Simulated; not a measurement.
A set of 12 reactions (substitution), with CCSD(T)/CBS values in kJ/mol:

```tsv
reaction	ΔE
`S[CH2][SbH2]` + `FCS` → `FCSCS` + `[SbH3]`	11.3
`C/N=C(/C)Cl` + H₂S → `C/N=C(\C)S` + HCl	5.1
`CC(F)(F)F` + `O[SiH](Cl)Cl` → `FC(F)(F)O[SiH](Cl)Cl` + CH₄	29.6
`N=C[Si](N)(O)S` + `OCS` → `N=CSCO` + `N[SiH](O)S`	5.0
`C=CC(C)(C)C` + `[SiH3]N[SiH3]` → `CC(C)(C)N([SiH3])[SiH3]` + `C=C`	44.1
`[F][AlH][CH2][SiH3]` + H–F → `F[CH2][AlH][F]` + SiH₄	140.4
`C[CH](C)[Ga]([OH])[OH]` + `N=C(O)O` → `COC(=N)O` + `C[CH2][Ga]([OH])[OH]`	37.3
`[SnH3][c]1ccccc1` + `C[SiH2][NH][GeH3]` → `C[SiH2][N]([GeH3])c1ccccc1` + `[SnH4]`	28.5
`CCC(C)(C)C(C)C` + `C=C(O)C=N` → `C=C(C=N)OC` + `CCC(C)C(C)C`	82.3
`C[CH](C)[Mg][OH]` + `B1CN1` → `CN1BC1` + `C[CH2][Mg][OH]`	2.4
`CC(C)[O][InH2]` + `CO[SiH](O)F` → `CO[SiH](F)OC` + `CC[O][InH2]`	79.2
`BOC[SiH](F)F` + H–F → `BOCF` + `F[SiH2]F`	48.9
```

Calculated with an electronic-structure code (gas phase, PBE0-D4/def2-TZVP geometries, no zero-point term in ΔE). CCSD(T)/CBS adds triple-zeta CCSD(T) − MP2 to the extrapolated MP2 energy (def2 sets, frozen cores). This one scheme is used for every species. Double bonds are as drawn, so ΔE can hold a change between cis and trans. Functionals use def2-TZVPP. def2 core potentials past Kr. For Ga, Ge, In, Mg, Sb, Sn outer-core shells are correlated without core-valence functions, which leaves a few kJ/mol of doubt a bond. Scalar relativity is left out up to krypton. One conformer a species, not always the lowest.

**Question.** Give the mean, mean absolute and largest difference (level minus CCSD(T)/CBS, kJ/mol) for: PBE-D4, PBE0-D4, ωB97M-V, PBE, r2SCAN, PBE0, HF/def2-TZVPP, MP2/def2-TZVPP, CCSD/def2-TZVPP, CCSD(T)/def2-TZVPP, HF/def2-QZVPP, SCS-MP2/def2-QZVPP, HF/CBS(def2), MP2/CBS(def2). (Estimate.)

**Answer.** The program gave:
```json
{"level": "PBE-D4", "mean": "-6.5", "mean absolute": "7.6", "largest": "-17.9"}
{"level": "PBE0-D4", "mean": "-5.0", "mean absolute": "5.4", "largest": "-15.9"}
{"level": "ωB97M-V", "mean": "-4.7", "mean absolute": "5.0", "largest": "-12.4"}
{"level": "PBE", "mean": "-5.9", "mean absolute": "8.5", "largest": "-20.0"}
{"level": "r2SCAN", "mean": "-5.7", "mean absolute": "7.5", "largest": "-15.1"}
{"level": "PBE0", "mean": "-4.4", "mean absolute": "6.6", "largest": "-11.9"}
{"level": "HF/def2-TZVPP", "mean": "-8.9", "mean absolute": "16.4", "largest": "-35.8"}
{"level": "MP2/def2-TZVPP", "mean": "1.4", "mean absolute": "3.2", "largest": "8.9"}
{"level": "CCSD/def2-TZVPP", "mean": "-2.6", "mean absolute": "3.7", "largest": "-8.7"}
{"level": "CCSD(T)/def2-TZVPP", "mean": "-2.6", "mean absolute": "2.6", "largest": "-6.4"}
{"level": "HF/def2-QZVPP", "mean": "-8.7", "mean absolute": "16.5", "largest": "-35.5"}
{"level": "SCS-MP2/def2-QZVPP", "mean": "-0.3", "mean absolute": "2.5", "largest": "-5.6"}
{"level": "HF/CBS(def2)", "mean": "-8.7", "mean absolute": "16.5", "largest": "-35.4"}
{"level": "MP2/CBS(def2)", "mean": "4.0", "mean absolute": "5.0", "largest": "14.0"}
```

The largest T1 diagnostic in the set is 0.016, for `CC[O][InH2]` (customary mark 0.02).

CCSD(T)/CBS is a level of theory with its own doubt, and the functionals carry their triple-zeta basis error, so these figures describe this set and don't rank the functionals.

Wall-clock times of runs on species here (2 to 26 atoms): PBE-D4/def2-TZVPP single point (47 runs), 0.2 to 17 s each on 2 to 6 threads, plus one NVIDIA H100 GPU for 11 of the runs; B97M-V/def2-TZVPP single point (42 runs), 0.45 to 75 s each on 2 to 6 threads, plus one NVIDIA H100 GPU for 8 of the runs; wB97M-V/def2-TZVPP single point (47 runs), 0.55 to 20 s each on 2 to 6 threads, plus one NVIDIA H100 GPU for 11 of the runs; MP2/def2-QZVPP single point (35 runs), 3.6 to 40 s each on 2 to 6 threads, plus one NVIDIA H100 GPU for 12 of the runs; PBE0-D4/def2-TZVP relaxation (47 runs), 0.6 s to 2.7 min each on 2 to 6 threads, plus one NVIDIA H100 GPU for 11 of the runs; PBE0-D4/def2-TZVP vibrational analysis (35 runs), 1.2 s to 5.3 min each on 2 to 4 threads, plus one NVIDIA H100 GPU for 2 of the runs. They ran on various AMD EPYC, Arm Neoverse and Intel Xeon processors (where recorded). Some hosts and some GPUs were shared with other jobs. The program was a development build.
